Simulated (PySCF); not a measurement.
Two species compared at the same levels of theory.

First species: 2-methyl-1,3-dithiane, C5H10S2.
Structure used (GFN2-xTB), in Å, numbered top down from 1:
```xyz
17
C5H10S2 angstrom
C      2.042   -0.415    0.387
C      1.263    0.881    0.306
S      0.580    1.200   -1.356
C     -0.709   -0.087   -1.441
C     -1.759    0.070   -0.352
C     -1.209   -0.231    1.034
S     -0.016    1.028    1.599
H      2.835   -0.411   -0.358
H      2.484   -0.513    1.377
H      1.405   -1.279    0.208
H      1.921    1.732    0.488
H     -0.229   -1.066   -1.396
H     -1.152    0.042   -2.427
H     -2.583   -0.620   -0.557
H     -2.152    1.089   -0.372
H     -2.001   -0.202    1.780
H     -0.726   -1.208    1.070
```

Second species: C₆H₁₂P (charge +1).
SMILES: `CC1=C[P@H+](C)CC1`

Levels: CAM-B3LYP/def2-SVPD for HOMO energy, LUMO energy, HOMO–LUMO gap and static isotropic polarisability; TDDFT CAM-B3LYP/def2-SVPD for lowest singlet excitation; TDA CAM-B3LYP/def2-SVPD for lowest triplet excitation (Tamm–Dancoff). Geometries: GFN2-xTB. All species are isolated and taken at one optimised geometry, non-relativistic unless stated; the electronic structure was computed with PySCF and density fitting.

| property | column X | column Y |
| --- | --- | --- |
| HOMO energy | -7.42 eV | -13.46 eV |
| LUMO energy | 1.07 eV | -3.85 eV |
| HOMO–LUMO gap | 8.49 eV | 9.61 eV |
| lowest singlet excitation | 5.17 eV | 6.64 eV |
| lowest triplet excitation (Tamm–Dancoff) | 4.72 eV | 4.34 eV |
| static isotropic polarisability | 96.7 au | 85.5 au |

**Question.** Which column belongs to which species?

**Answer.** Column X is the first species and column Y the second. The first has 17 atoms and 72 electrons, the second 19 and 62; their charges are 0 and +1, their HOMO energies -7.42 eV and -13.46 eV.

**Question.** How does each property change from the first species to the second?

**Answer.** HOMO energy -6.04 eV; LUMO energy -4.92 eV; HOMO–LUMO gap +1.12 eV; lowest singlet excitation +1.47 eV; lowest triplet excitation (Tamm–Dancoff) -0.38 eV; static isotropic polarisability -11.2 au.

On the first: S1 lies 3.32 eV below the HOMO–LUMO gap; its leading configuration is HOMO→LUMO, weight 0.39, beside HOMO→LUMO+1, weight 0.29. The 8 singlets span 5.17 to 6.81 eV, and their oscillator strengths add up to 0.15.

On the second: The polarisability is 12.67 Å³ as a volume (1 au = 0.148185 Å³), or 1.38 au for each of the 62 electrons. The principal polarisabilities are 66.8, 79.8 and 109.8 au; their mean is the isotropic value.

One conformer stands for the species.

Run times: of two timed runs behind this (TDDFT CAM-B3LYP/def2-SVPD; inputs of 17 to 19 atoms), the shorter took 62 s of wall time and the longer 2.6 min, on one thread (processor not recorded).
